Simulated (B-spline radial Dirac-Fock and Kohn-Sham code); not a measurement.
**Kohn-Sham estimates against Dirac-Fock for the levels of Pu⁵⁺**

System: Pu⁵⁺, configuration [Rn] 5f3.

The density-functional columns are spherical, spin-unpolarised Dirac-Kohn-Sham results without Breit or QED terms: −ε is minus the orbital energy of the initial state and ΔSCF the difference of two total energies. The reference in the last column comes from multi-electron Dirac-Fock with separately optimised hole states, Breit and Lamb-shift corrections added in first order. All numbers are from a B-spline atomic structure program, in eV; a selection of levels is shown. The Kohn-Sham columns are given as differences from the reference. For the 1s level of heavy atoms much of the gap between ΔSCF and the reference is the Breit and QED part, -794.1 eV here; for other levels the error of the functional can be larger.

```
level  LDA −ε − DF  LDA ΔSCF − DF  PBE −ε − DF  PBE ΔSCF − DF  Dirac-Fock
    K         -8.4         +792.0        +80.1         +883.7    121850.4
   L1       -188.1          -31.7       -173.5          -17.4     23183.6
   L2       -110.8          +94.5       -103.3         +101.8     22336.6
   L3       -156.8           +0.6       -153.8           +3.3     18126.4
   M1       -121.0          -71.9       -117.2          -68.2      6012.2
   M2        -95.4          -42.1        -93.7          -40.5      5628.9
   M3        -97.5          -52.0        -97.0          -51.6      4645.0
   M4        -72.4          -17.6        -72.6          -17.9      4045.1
   M5        -75.6          -23.3        -75.9          -23.7      3850.4
   N1        -73.4          -50.2        -71.5          -48.4      1637.6
   N2        -62.3          -39.1        -61.5          -38.2      1463.1
   N3        -60.9          -39.7        -60.0          -38.9      1201.5
   N4        -45.7          -24.4        -45.6          -24.3       923.9
   N5        -45.5          -24.7        -45.4          -24.6       876.1
   N6        -23.9           -2.2        -24.3           -2.7       508.9
   N7        -24.3           -2.9        -24.7           -3.3       496.7
   O1        -29.4          -16.6        -29.6          -16.9       427.0
   O2        -23.2          -10.8        -23.6          -11.2       355.9
   O3        -24.1          -12.6        -24.0          -12.6       292.7
   O4        -12.2           -1.5        -12.4           -1.7       184.7
   O5        -12.2           -1.7        -12.4           -1.9       175.1
 O6,7         -5.8           +2.7         -6.0           +2.4       64.87
   P1         -9.8           -2.2        -10.2           -2.6       114.5
   P2         -5.6           +1.6         -5.9           +1.2       89.88
   P3         -5.2           +1.4         -5.4           +1.1       77.07
```

Values without a named source are computed, but for edge energies of neutral atoms, which are taken from tables.
